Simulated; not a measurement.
Reactions of BClH2Zn (`Cl[BH][ZnH]`).

Gas-phase electronic energies from the program, PBE0-D4/def2-TZVP geometries. CCSD(T)/CBS adds triple-zeta CCSD(T) − MP2 to the extrapolated MP2 energy (def2 sets, frozen cores). This one scheme is used for every species. DFT in def2-TZVPP. For Ge, Se outer-core shells are correlated without core-valence functions, which leaves a few kJ/mol of doubt a bond. Scalar relativity is left out up to krypton. One conformer a species, not always the lowest. Close contacts that the SMILES don't draw, and that count in the energies: Zn···S 2.57 Å in `N[C](=S)[ZnH]`.

```
                                                             reaction  HF/CBS(def2) (eV)  CCSD/CBS(def2) (eV)  PBE0-D4 (eV)  PBE-D4 (eV)  CCSD(T)/CBS(def2) (eV)
     `Cl[BH][ZnH]` + `CCB(O)O[SiH3]` → `CCB(O)BCl` + `[SiH3][O][ZnH]`               0.69                 0.65          0.73         0.71                    0.64
                         `Cl[BH][ZnH]` + `BSB` → `B[S][ZnH]` + `BBCl`              -0.51                -0.42         -0.41        -0.37                   -0.40
`Cl[BH][ZnH]` + `C#[C][AlH][CH3]` → `C#C[BH][ZnH]` + `[CH3][AlH][Cl]`              -0.81                -0.74         -0.81        -0.81                   -0.73
             `Cl[BH][ZnH]` + `B[O][GeH3]` → `[ZnH][O][GeH3]` + `BBCl`               0.64                 0.69          0.77         0.78                    0.71
                       `Cl[BH][ZnH]` + `BSCS` → `SCBCl` + `B[S][ZnH]`              -1.96                -1.80         -1.74        -1.62                   -1.77
                           `Cl[BH][ZnH]` + `BS` → `B[S][ZnH]` + `BCl`              -1.32                -1.23         -1.17        -1.09                   -1.23
         `Cl[BH][ZnH]` + `NC(=S)[SeH]` → `N[C](=S)[ZnH]` + `ClB[SeH]`              -1.51                -1.51         -1.47        -1.42                   -1.51
             `Cl[BH][ZnH]` + `N[SiH2]CF` → `N[SiH2]CBCl` + `[F][ZnH]`              -2.58                -2.66         -2.55        -2.50                   -2.67
    `Cl[BH][ZnH]` + `C=C(F)[SiH2]O` → `O[SiH2][BH][ZnH]` + `C=C(F)Cl`               1.82                 1.74          1.62         1.57                    1.74
`Cl[BH][ZnH]` + `COC(=O)C(F)(F)F` → `CO[BH][ZnH]` + `O=C(Cl)C(F)(F)F`               0.44                 0.25          0.23         0.11                    0.22
```

Largest T1 diagnostic: 0.019, for `N[C](=S)[ZnH]`.

Wall-clock times of runs on species here (3 to 15 atoms): PBE-D4/def2-TZVPP single point (28 runs), 0.6 to 23 s each on 2 to 4 threads, plus one NVIDIA H100 GPU for 2 of the runs; PBE0-D4/def2-TZVPP single point (28 runs), 0.55 to 22 s each on 2 to 4 threads, plus one NVIDIA H100 GPU for 2 of the runs; CCSD(T)/def2-TZVPP single point (19 runs), 1.1 s to 3.5 min each on 2 to 4 threads, plus one NVIDIA H100 GPU for 4 of the runs; PBE0-D4/def2-TZVP vibrational analysis (24 runs), 3.1 s to 2.8 min each on 2 to 4 threads, plus one NVIDIA H100 GPU for 2 of the runs. They ran on various AMD EPYC, Arm Neoverse and Intel Xeon processors (where recorded). Some hosts and some GPUs were shared, so the times are rough. The program was a development build.
